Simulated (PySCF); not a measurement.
**Frontier orbitals and the lowest excitations**

Species: C6H4N2.
Numbering: `[CH2:1]=[CH:2]/[C:3]([C:4]#[N:5])=[CH:6]\[C:7]#[N:8]` (hydrogens: H9, H10 on C1; H11 on C2; H12 on C6)

Structure used (GFN2-xTB), in Å, numbered top down from 1:
```xyz
12
C6H4N2 angstrom
C     -1.8565   -0.9079   -0.1330
C     -0.5601   -0.6869   -0.3338
C      0.1643    0.4258    0.2543
C     -0.5482    1.3260    1.0876
N     -1.1148    2.0590    1.7614
C      1.4849    0.6525    0.0508
C      2.2823   -0.1737   -0.7538
N      2.9453   -0.8431   -1.4097
H     -2.3591   -1.7439   -0.5872
H     -2.4540   -0.2617    0.4900
H      0.0303   -1.3417   -0.9610
H      1.9868    1.4950    0.5084
```

Method: TDDFT PBE0/def2-SVPD, vertical, gas phase, core orbitals frozen in the response (PySCF).

Kohn–Sham orbitals with the atoms that hold most of them (Löwdin shares over 4%, at most four atoms; ? is withheld):

| orbital | ε (eV) | atoms |
| --- | --- | --- |
| LUMO+2 | 0.01 | N8 26%, C7 22%, C6 14%, C4 12% |
| LUMO+1 | -0.66 | C2 30%, C1 24%, N5 12%, C4 9% |
| LUMO | ? | ? |
| HOMO | -8.10 | ? |
| HOMO-1 | -9.78 | C2 22%, N5 21%, C1 15%, C4 15% |
| HOMO-2 | -10.26 | N8 38%, C7 28%, N5 8%, C6 6% |
| HOMO-3 | -10.60 | N5 40%, C4 32%, N8 11%, C7 7% |

**Question.** Give the leading atoms of the LUMO.

**Answer.** C6 (bonded to 2 C and H) 22%; C3 (bonded to 3 C) 19%; C1 (bonded to C and 2 H) 14%; N8 (bonded to C) 11%. By element: carbon 55% or more, nitrogen 11% or more.

**Question.** Which atoms hold the HOMO, and with what shares?

**Answer.** C1 (bonded to C and 2 H) 20%; C6 (bonded to 2 C and H) 19%; C2 (bonded to 2 C and H) 15%; C3 (bonded to 3 C) 13%.

**Question.** What is the LUMO energy, and the HOMO–LUMO gap?

**Answer.** ε(LUMO) = -3.23 eV; the gap is 4.86 eV (0.1787 hartree).

**Question.** The HOMO–LUMO gap is 4.86 eV. Where does the response calculation put the lowest singlet, and from which orbitals?

**Answer.** S1 is at 4.71 eV (f = 0.489), 0.16 eV below the gap, made of HOMO→LUMO (95%). Without the coupling terms of the response equations the lowest excitation would equal the gap.

**Question.** Give energy, strength and leading configuration of S1, S2, S3 and S7, and follow the Löwdin shares of the leading atoms from the occupied to the empty orbital.

**Answer.** 
- S1 (4.71 eV, f 0.489), HOMO→LUMO (95%): C1 20% → 14%, C6 19% → 22%, C3 13% → 19%
- S2 (5.47 eV, f 0.0001), HOMO-2→LUMO (98%): N8 38% → 11%, C7 28% → at most 12%, C6 6% → 22%, C3 at most 7% → 19%
- S3 (5.63 eV, f 0.110), HOMO-1→LUMO (88%): C2 22% → at most 12%, N5 21% → at most 12%, C6 at most 15% → 22%, C3 at most 15% → 19%
- S7 (6.61 eV, f 0.116), HOMO→LUMO+1 (72%): C1 20% → 24%, C6 19% → at most 9%, C2 15% → 30%

Löwdin shares depend on the basis, the more so with diffuse functions.

One conformer stands for the species.

Timing: the TDDFT PBE0/def2-SVPD run behind this (12 atoms in its input) took 33 s of wall time on one thread (processor not recorded).
